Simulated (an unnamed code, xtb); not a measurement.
# Ranking isomers of C2H5ClSi+

4 gas-phase structures of C2H5ClSi+, found in a search over its isomers (lower ones may exist). Each was relaxed with GFN2-xTB; where two conformers were screened, the lower at r2SCAN-D4/def2-SVP is listed:

A. a doublet given by its coordinates
B. the doublet with the links of `C[CH][SiH+]Cl`
C. the doublet with the links of `C[C]([SiH2+])Cl`
D. the doublet with the links of `[CH2][Si+](C)Cl`

A (Å):

```xyz
9

C     2.8051   -0.2569    0.5689
C     1.5910   -0.1859   -0.2251
Cl    1.1285   -3.0009    1.5530
Si    1.2466   -1.0514    1.5514
H     3.5619   -0.9832    0.3042
H     3.1948    0.6513    1.0088
H     0.6814   -0.1222    2.5025
H     1.1089    0.7736   -0.3561
H     1.4732   -0.8608   -1.0621
```

Close contacts (Å): C1–C2 1.45, C1–Si4 2.01, C2–Si4 2.01, Cl3–Si4 1.95, C1–H5 1.08, C1–H6 1.08, C2–H8 1.08, C2–H9 1.08, Si4–H7 1.44.

Task: Make a reasoned guess at their ranking by r2SCAN-D4/def2-SVP single-point energy.

Result: Calculated order at r2SCAN-D4/def2-SVP: D (0.0), B (38.9), A (46.2), C (165.6) kJ/mol.

Energies above the lowest of each column, in kJ/mol; the last columns are at PBE0-D3(BJ)/def2-SVP geometries and were run for some of them only (a dash: not run or not comparable):

```
structure  GFN2-xTB  HF/STO-3G  r2SCAN-D4/def2-SVP  PBE0-D3(BJ)/def2-SVP  CCSD(T)/def2-SVP + ΔMP2/def2-TZVPP
        D      60.2        0.0                 0.0                   0.0                                 0.0
        B       0.0       68.7                38.9                  37.2                                49.3
        A      39.4      127.4                46.2                  34.7                                42.4
        C      94.1      189.5               165.6                     –                                   –
```

CCSD(T)/def2-SVP + ΔMP2/def2-TZVPP puts D lowest of those it was run on; GFN2-xTB picks B. CCSD(T)/def2-SVP + ΔMP2/def2-TZVPP orders those it was run on as D (0.0), A (42.4), B (49.3) kJ/mol. Some further structures that were screened fall inside this span and aren't listed. Flexible structures stand in one conformer each, not always the lowest. Frequencies (PBE0-D3(BJ)/def2-SVP) were run for A, B, D alone. The ΔMP2 step shifts differences by up to 12.7 kJ/mol, which makes them less sure. Open shells are spin-unrestricted. ΔMP2 is the change of the MP2 energy from the smaller to the larger basis.

Over these structures GFN2-xTB departs from r2SCAN-D4/def2-SVP by 41.0 kJ/mol on average once a common shift is removed. The r2SCAN-D4/def2-SVP energy: about 2.1 s on a shared host (unnamed code, xtb 6.7.1).

Hardware used for the timed runs behind this: 2 threads of Intel Xeon 6975P-C (Granite Rapids). The machines were shared with other jobs. The unnamed code was a development build.
